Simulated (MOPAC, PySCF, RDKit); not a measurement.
Conformational energy of SMILES c1c(cccc1[SiH3])-c1ccccc1. Scanned: dihedral C5–C6–C7–C8; all other coordinates were relaxed at GFN2-xTB. Points at φ and −φ are mirror images. Heavy atoms are numbered in the order of the SMILES [SiH3]c1cccc(-c2ccccc2)c1, hydrogens after them in the order of the atoms that carry them; the mirror image has the same energies with the sign of each dihedral reversed.

- PM7, restricted, heats of formation // GFN2-xTB (MOPAC)
- UFF // GFN2-xTB (RDKit)
- RKS-B3LYP/3-21G = restricted B3LYP/3-21G, density fitting // GFN2-xTB (PySCF)

Energies in kJ/mol, each method relative to its own lowest point.

```json
[
 {"φ / °": "-160", "PM7": "7.7", "UFF": "10.5", "RKS-B3LYP/3-21G": "4.6"},
 {"φ / °": "-140", "PM7": "1.3", "UFF": "0.0", "RKS-B3LYP/3-21G": "0.0"},
 {"φ / °": "-120", "PM7": "0.1", "UFF": "3.0", "RKS-B3LYP/3-21G": "1.9"},
 {"φ / °": "-100", "PM7": "0.5", "UFF": "9.2", "RKS-B3LYP/3-21G": "5.7"},
 {"φ / °": "-80", "PM7": "0.5", "UFF": "9.1", "RKS-B3LYP/3-21G": "5.7"},
 {"φ / °": "-60", "PM7": "0.0", "UFF": "3.0", "RKS-B3LYP/3-21G": "1.9"},
 {"φ / °": "-40", "PM7": "1.3", "UFF": "0.0", "RKS-B3LYP/3-21G": "0.0"},
 {"φ / °": "-20", "PM7": "7.7", "UFF": "10.5", "RKS-B3LYP/3-21G": "4.5"},
 {"φ / °": "0", "PM7": "13.5", "UFF": "36.0", "RKS-B3LYP/3-21G": "10.4"},
 {"φ / °": "20", "PM7": "7.7", "UFF": "10.5", "RKS-B3LYP/3-21G": "4.5"},
 {"φ / °": "40", "PM7": "1.3", "UFF": "0.0", "RKS-B3LYP/3-21G": "0.0"},
 {"φ / °": "60", "PM7": "0.0", "UFF": "3.0", "RKS-B3LYP/3-21G": "1.9"},
 {"φ / °": "80", "PM7": "0.5", "UFF": "9.1", "RKS-B3LYP/3-21G": "5.7"},
 {"φ / °": "100", "PM7": "0.5", "UFF": "9.2", "RKS-B3LYP/3-21G": "5.7"},
 {"φ / °": "120", "PM7": "0.1", "UFF": "3.0", "RKS-B3LYP/3-21G": "1.9"},
 {"φ / °": "140", "PM7": "1.3", "UFF": "0.0", "RKS-B3LYP/3-21G": "0.0"},
 {"φ / °": "160", "PM7": "7.7", "UFF": "10.5", "RKS-B3LYP/3-21G": "4.6"},
 {"φ / °": "180", "PM7": "13.5", "UFF": "36.0", "RKS-B3LYP/3-21G": "10.4"}
]
```
